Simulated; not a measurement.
Question: These are the eigenvalues of the occupied orbitals of an atom or ion with whole-number occupations (Ry). All-electron calculation, Dirac Kohn-Sham, PBE, spin-unpolarised, spherical densities, point nucleus. Program: a radial shooting solver on a logarithmic mesh with Libxc functionals.

| orbital | eigenvalue |
|---|---|
| 1s1/2 | -16527.22 |
| 2s1/2 | -3457.910 |
| 2p1/2 | -3348.174 |
| 2p3/2 | -2248.564 |
| 3s1/2 | -937.6133 |
| 3p1/2 | -890.6858 |
| 3p3/2 | -621.7486 |
| 3d3/2 | -560.5833 |
| 3d5/2 | -518.7703 |
| 4s1/2 | -275.9498 |
| 4p1/2 | -253.9970 |
| 4p3/2 | -175.9645 |
| 4d3/2 | -145.8296 |
| 4d5/2 | -134.2473 |
| 4f5/2 | -94.88406 |
| 4f7/2 | -91.41836 |
| 5s1/2 | -76.33628 |
| 5p1/2 | -66.54316 |
| 5p3/2 | -43.32193 |
| 5d3/2 | -30.26643 |
| 5d5/2 | -27.17713 |
| 6s1/2 | -16.36563 |
| 6p1/2 | -12.62735 |
| 5f5/2 | -11.50674 |
| 5f7/2 | -10.78883 |
| 6p3/2 | -7.07565 |
| 6d3/2 | -2.86313 |
| 6d5/2 | -2.35444 |
| 7s1/2 | -2.04225 |
| 7p1/2 | -1.08291 |
| 7p3/2 | -0.40158 |

Which element is it, and in what charge state? The configuration may be excited. Open shells, if any, fill j = l - 1/2 first.

Answer: Z = 118, oganesson, charge 0: Og in [Rn] 5f14 6d10 7s2 7p6. The list shows which subshells hold electrons but not how many an open one holds; the 1s level, -8263.6 hartree, gives Z - s = 128.6 by -(Z - s)^2/2, which with screening and relativity narrows Z to a few neighbours, and the depths of the outer levels then fix element, charge and occupations together.

Cost: the run behind this took 0.23 s of wall time on one thread (processor not recorded).
